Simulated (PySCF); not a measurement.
**Yb(CN)3 at several levels of theory**

Computed with PySCF 2.14.0 (density fitting, no spin-orbit coupling) at the geometry relaxed with BP86:

```xyz
7
Yb(CN)3 (singlet in the valence; each metal's 4f electrons, 13 of them, lie in its core potential, out of spins and levels)
Yb    0.0000    0.0000    0.0000
C     2.3011    0.0000    0.0000
N     3.4821    0.0000    0.0000
C    -1.1506    1.9928    0.0000
N    -1.7410    3.0156    0.0000
C    -1.1506   -1.9928    0.0000
N    -1.7410   -3.0155    0.0000
```

| level | basis | state | HOMO (eV) | gap (eV) | charge on Yb1 (e) | population of f-type functions on Yb1 (polarisation alone where 4f lies in the core) | dipole about the centre of mass (D) | largest force component (eV/Å) |
| --- | --- | --- | --- | --- | --- | --- | --- | --- |
| BP86 | Yb lcecp-1-SVP with ECP59, C def2-SVP, N def2-SVP | singlet | -8.37 | 3.99 | 1.19 | 0.02 | 0.00 | 0.01 |
| HF | the same | singlet | -12.95 | 11.94 | 1.80 | 0.03 | 0.00 | 5.54 |
| r2SCAN | the same | singlet | -8.71 | 4.67 | 1.38 | 0.02 | 0.00 | 1.11 |
| B3LYP | the same | singlet | -9.63 | 5.58 | 1.27 | 0.02 | 0.00 | 1.56 |
| BP86 | Yb lcecp-1-TZVP with ECP59, C def2-TZVP, N def2-TZVP | singlet | -8.55 | 4.06 | 1.52 | 0.02 | 0.00 | 0.94 |

In the lcecp rows the 4f levels are missing from HOMO and gap, and the state counts the valence alone.

Charges are Mulliken's, which hang on the basis. The relaxation used the grid (50, 194), these runs (75, 302) or, all-electron (x2c bases, spin-free X2C Hamiltonian), (99, 590).

Problem. What does revPBE with Yb lcecp-1-SVP with ECP59, C def2-SVP, N def2-SVP give here?

Solution. state singlet, HOMO (eV) -8.17, gap (eV) 3.86, charge on Yb1 (e) 1.22, population of f-type functions on Yb1 (polarisation alone where 4f lies in the core) 0.02, dipole about the centre of mass (D) 0.00, largest force component (eV/Å) 0.22. Time: 5.9 s on 2 threads of Arm Neoverse V2, with other jobs on the host, from an already converged density.

In the first row's basis the gap widens with exact exchange: 3.9 to 4.7 eV for revPBE, BP86, r2SCAN (none); 5.6 eV for B3LYP (a fixed share); 11.9 eV for Hartree–Fock (rising or full at long range).

A frequency check found unstable modes (1, the lowest at -7 cm⁻¹), so the relaxed geometry is a saddle point, or these are noise. An lcecp potential fixes the number of 4f electrons, so in runs with it no electron can move into or out of that shell.
